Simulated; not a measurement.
Input (CCSD(T)/aug-cc-pV(Q+d)Z):
A basis named .json is the Basis Set Exchange file of that set.

Input:
```yaml
crystal:
  periodic: [false, false, false]
  atoms:
    - {symbol: Al, position_ang: [0.00000000, 0.00000000, 0.00000000]}
    - {symbol: F, position_ang: [0.00000000, 0.00000000, 1.59180744]}
    - {symbol: F, position_ang: [-0.00000000, -0.00000000, -1.59180744]}
basis:
  gaussian:
    orbitals: aug-cc-pV_Q+d_Z.json
total_charge: 1
magnetization: {spin_polarized: false}
correlation: {method: ccsd_t, electrons: outside_noble_gas}
```

Output:

```
Functional definition: HF
integrals: 1.57 GiB planned
1575 factors; integrals over basis functions are off by at most 8.6e-4 eV
mean field: 0.97 GiB planned
mean field evaluation 1: about -11984.0906 eV, gradient 8.0e1 eV
mean field evaluation 2: about -11984.0904 eV, gradient 8.0e1 eV
mean field evaluation 4: about -11992.7567 eV, gradient 1.6e0 eV
mean field evaluation 8: about -11992.7656 eV, gradient 1.1e-1 eV
mean field evaluation 16: about -11992.7657 eV, gradient 3.1e-1 eV
mean field -11992.76564866 eV, -440.7260085996 hartree, gradient 2.3e-6 eV, S^2 0.000000; 0 other end points of the search recorded, 0 dependent functions left out
7 core orbitals not correlated
reference -11992.76564866 eV, -440.7260085996 hartree; 8, 8 occupied and 234, 234 virtual orbitals, 1575 factors
second order -16.78308145 eV of doubles, -0.00000000 eV of singles
coupled cluster: 1.82 GiB planned
cycle   1  -16.18602377 eV  change    6.0e-1 eV  update   9.0e-2
cycle   2  -16.49619621 eV  change   -3.1e-1 eV  update   3.0e-2
cycle   3  -16.57820086 eV  change   -8.2e-2 eV  update   1.3e-2
cycle   4  -16.56529108 eV  change    1.3e-2 eV  update   3.4e-3
cycle   5  -16.56076707 eV  change    4.5e-3 eV  update   1.1e-3
cycle   6  -16.56127180 eV  change   -5.0e-4 eV  update   3.7e-4
cycle   7  -16.56125091 eV  change    2.1e-5 eV  update   9.3e-5
cycle   8  -16.56117962 eV  change    7.1e-5 eV  update   3.3e-5
cycle   9  -16.56118635 eV  change   -6.7e-6 eV  update   1.1e-5
perturbative correction -0.53452898 eV, -0.0196435778 hartree
Total energy: -12009.86136399 eV, -441.3542645500 hartree
```
